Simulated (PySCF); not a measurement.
## BkH₃, septet: computed properties

All numbers come from PySCF, UPBE0, basis Bk Stuttgart RSC 1997 with ECP60, H def2-TZVP (scalar-relativistic core potentials, no spin–orbit coupling, density fitting).

The structure is a minimum.

Z-matrix (Å, degrees; charge 0 multiplicity 7):
```
Bk
H  1 2.0132
H  1 2.0132 2 120.00
H  1 2.0132 2 120.00 3 180.00
```

* Point group: D3h
* Bond lengths: Bk–H 2.013 Å (×3)
* Bond angles: H–Bk–H 120.0° (×3)
* Dipole moment: 0.00 D
* Zero-point energy: 33.3 kJ/mol
* Entropy at 298.15 K and 1 bar (electronic part: spin only): 267.6 J/(mol K)
* Enthalpy at 298.15 K above 0 K: 12.55 kJ/mol
* Heat capacity Cp at 298.15 K: 52.0 J/(mol K)
* Principal quadrupole moments (Buckingham, traceless) about the centre of mass: -8.40, -8.40, 16.80 D Å
* Spin squared ⟨S²⟩: 12.016
* Lowest empty level (β): -2.45 eV
* Rotational symmetry number: 6
* Principal polarisabilities: 26.0, 60.7, 60.8 bohr³
* Rotational constants: 2.751, 2.751, 1.376 cm⁻¹
* Highest occupied level (β): -6.76 eV

Harmonic modes (masses in u: Bk 247.070, H 1.008):
| symmetry | ω (cm⁻¹) | IR (km/mol, summed over degenerate members) | type |
| --- | --- | --- | --- |
| a2'' | 182 | 636 | bend |
| e' | 538 | 166 | bend |
| e' | 1413 | 1926 | stretch |
| a1' | 1492 | 0.0 | stretch |

In D3h the vibrations span a2'' + 2e' + a1'. The a1' mode carries no infrared intensity, as symmetry demands.

Charges (e):
```json
{"atom": "Bk1", "Mulliken": "1.09", "Löwdin": "0.92", "polar tensor": "1.56", "spin (Mulliken)": "6.12", "Mayer order to Bk1": "–"}
{"atom": "H2,3,4", "Mulliken": "-0.36", "Löwdin": "-0.31", "polar tensor": "-0.52", "spin (Mulliken)": "-0.04", "Mayer order to Bk1": "0.84"}
```

Mulliken populations on Bk1 (electrons outside its core potential): s 4.69, p 12.11, d 10.99, f 8.13.

Outer orbital energies (eV). α occupied: -11.44, -11.43, -11.12, -11.12, -10.20, -8.24, -6.84, -6.84; empty: -2.09, -1.30, -1.30, -0.52. β occupied: -25.89, -25.89, -25.89, -8.40, -7.39, -6.76, -6.76; empty: -2.45, -2.29, -2.28, -2.21.

Formally Bk is in oxidation state +3, with 8 electrons left for the f, d and s shells; the Mulliken f population is 8.13 and the spin on Bk 6.12.

Other isomers or separated fragments may lie lower. Other spin states or occupations of the open shell can lie lower. The pruned grid is coarse for the open f shell: energies are uncertain by about 2 kJ/mol and soft modes are noisy. No spin–orbit coupling is included, which matters more the heavier the element.

The final relaxation and frequency run took 40 s on 4 threads of a shared Arm Neoverse V1 host, with 105 basis functions and 6 gradients.
